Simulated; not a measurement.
Born–Oppenheimer molecular dynamics of CH8ClNOSi (13 atoms, charge 0, multiplicity 1). It starts at the highest image of a converged band. Of that band: The profile has 2 maxima (images 2, 4) with wells between them (image 3): this band takes more than one step, which may be the mechanism or a detour left from its start path. A vibrational analysis at the climbing image gives one clearly imaginary mode, 95i cm⁻¹: a first-order saddle point.

Level of theory: RKS B3LYP-D4/def2-SVP.

| Property | Result |
| --- | --- |
| ensemble | NVE (velocity Verlet) |
| time step | 0.5 fs |
| steps asked | 200 |
| starting velocities drawn for | 300 K |
| seed | 9192 |

First frame:

```xyz
13
Properties=species:S:1:pos:R:3
Si -0.538 0.114 1.151
N 0.403 -0.505 -0.331
C 0.315 0.344 -1.539
H -0.434 1.577 1.139
H -0.101 -0.692 2.307
O -2.133 -0.241 0.794
H 1.431 -0.349 0.121
Cl 2.449 0.576 1.207
H 0.203 -1.488 -0.540
H 0.804 1.298 -1.296
H -0.731 0.516 -1.832
H 0.859 -0.124 -2.371
H -2.526 -1.026 1.189
```

Problem. How far do the bonds stretch over the last three quarters of this one trajectory? (Pairs bonded in most of those frames.)

Solution. 
```
  bond  mean (Å)  spread (Å)  shortest  longest
Si1–N2     1.812       0.046      1.74     1.89
Si1–H4     1.478       0.016      1.45     1.50
Si1–H5     1.481       0.007      1.47     1.50
Si1–O6     1.671       0.027      1.63     1.72
 N2–C3     1.474       0.025      1.44     1.52
 N2–H9     1.022       0.007      1.01     1.03
C3–H10     1.100       0.004      1.09     1.11
C3–H11     1.104       0.018      1.07     1.13
C3–H12     1.101       0.019      1.07     1.13
O6–H13     0.971       0.048      0.90     1.04
H7–Cl8     1.518       0.132      1.27     1.70
```

Mean temperature of the second half: 198 K. The conserved energy stayed within 0.43 meV per atom of its start (net change 0.22 meV per atom), so the integration is sound. A run of 0.1 ps of so small a system gives no equilibrium averages. The orbitals stay closed-shell, which can raise the energy where a bond breaks towards radicals; this wasn't checked here.

Run time: 5.2 min on 2 threads of AMD EPYC 9R45 96-Core Processor (Zen 5) (shared host), peak memory 0.3 GiB.
